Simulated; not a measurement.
Calculated with an electronic-structure code (gas phase, PBE0-D4/def2-TZVP geometries, no zero-point term in ΔE). CCSD(T)/CBS is the MP2 limit (def2-TZVPP, def2-QZVPP) plus CCSD(T) − MP2 in def2-TZVPP, frozen cores. This one scheme is used for every species. DFT in def2-TZVPP. B3LYP here is the variant with VWN-RPA as its local correlation; programs differ in this. Each species was taken in one conformer, which may not be the lowest.

`OC[SiH](O)F` + SiH₄ → `OC[SiH](O)[SiH3]` + H–F  (formal exchange of groups at the Si–F bond)

(1) Is it downhill or uphill in electronic energy at CCSD(T)/CBS, and by how much? (Estimate.)

(2) What do these levels give: B3LYP-D4, SCS-MP2/def2-TZVPP, CCSD(T)/def2-TZVPP, HF/def2-QZVPP, HF/CBS(def2), MP2/CBS(def2)? (Estimate.)

Largest T1 diagnostic among the species: 0.012.

Answers

(1) Computed: Uphill: ΔE = +167.2 kJ/mol.

(2) The calculation gave: B3LYP-D4 169.9, SCS-MP2/def2-TZVPP 180.8, CCSD(T)/def2-TZVPP 169.9, HF/def2-QZVPP 205.0, HF/CBS(def2) 205.3, MP2/CBS(def2) 171.4 kJ/mol.

From PBE to PBE0 (25 % exact exchange), in def2-TZVPP and without D4, ΔE moves by +6.7 kJ/mol. In def2-TZVPP, CCSD(T) changes the Hartree–Fock value by −33.2 kJ/mol (the triples alone add −4.7 kJ/mol) and MP2 changes it by −29.0 kJ/mol. The D4 term adds −7.9 kJ/mol with B3LYP and −4.7 kJ/mol with PBE0; it sums over pairs of atoms, weighted by their polarisabilities, and B3LYP, whose exchange is more repulsive, gets the larger term.

Wall times of runs on species here (2 to 13 atoms): PBE0-D4/def2-TZVPP single point (4 runs), 0.15 to 5.5 s each; CCSD(T)/def2-TZVPP single point (4 runs), 0.25 s to 5.1 min each. They ran on 2 to 4 threads of Arm Neoverse V1 (where recorded). Some hosts were shared with other jobs. The program was a development build.
